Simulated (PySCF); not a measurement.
This PySCF input asks for the NMR shieldings of SMILES [NH2][GeH2][Ge@@H]([Cl])[GeH3], ClGe₃H₈N; the geometry comes from GFN2-xTB.

```python
import basis_set_exchange as bse
import numpy as np
from pyscf import gto, dft
from pyscf.prop import nmr

atoms = """
N    -2.739728    0.617238    1.215917
Ge   -1.646350   -0.274258    0.074964
Ge    0.696605    0.452563    0.055785
Cl    1.338978    0.703418    2.072508
Ge    2.451037   -0.718475   -1.131005
H    -2.840953    1.609329    1.043684
H    -2.528454    0.500977    2.198937
H    -1.819353   -1.725350    0.460834
H    -2.296931   -0.090440   -1.276634
H     0.722811    1.919099   -0.461059
H     3.556142    0.200342   -1.569673
H     1.983355   -1.404249   -2.383746
H     3.118454   -1.789709   -0.318240
"""
names = dict.fromkeys(["N", "Ge", "Cl", "H"], "pcSseg-1")
basis = {el: gto.basis.parse(bse.get_basis(n, elements=[el], fmt="nwchem")) for el, n in names.items()}
mol = gto.M(atom=atoms, basis=basis, charge=0, verbose=0)
mf = dft.RKS(mol, xc="PBE0")
mf.grids.level = 2
mf.grids.alignment = dft.numint.BLKSIZE   # the property module wants whole blocks of grid points
mf.conv_tol = 1e-9
mf.kernel()

calc = nmr.RKS(mf)   # GIAO
C = mf.mo_coeff
Co = C[:, mf.mo_occ > 0]
resp = mf.gen_response(singlet=True, hermi=2)
def vind(x):   # induced exchange potential for any number of trial vectors
    d = np.einsum("pi,xij,qj->xpq", C, 2 * x.reshape(-1, C.shape[1], Co.shape[1]), Co, optimize=True)
    return np.einsum("xpq,pi,qj->xij", resp(d - d.transpose(0, 2, 1)), C, Co, optimize=True).ravel()
mo1, _ = nmr.rhf.solve_mo1(calc, with_cphf=vind)
sigma = calc.kernel(mo1)
for i, s in enumerate(sigma):   # ppm
    print("%2d %-2s %9.2f" % (i, mol.atom_pure_symbol(i), np.trace(s) / 3))
```

Problem. What are the results?

Solution. 
```
 0 N     267.22
 1 Ge   1440.97
 2 Ge   1396.31
 3 Cl   1068.98
 4 Ge   1655.06
 5 H      31.81
 6 H      31.36
 7 H      26.78
 8 H      26.83
 9 H      25.72
10 H      27.99
11 H      28.32
12 H      28.20
```

These numbers come from an equivalent density-fitted implementation of the same equations, which agrees with the script to about 0.01 ppm for H and up to a few tenths of a ppm for heavy atoms, so last digits may differ.

Relativistic effects, spin–orbit coupling among them, are left out; they matter for Ge and for the light atoms bonded to it.

Size and cost of the density-fitted run: 204 basis functions, 48 s wall time on 1 thread of an Arm Neoverse V2, shared host; peak memory 0.91 GiB.
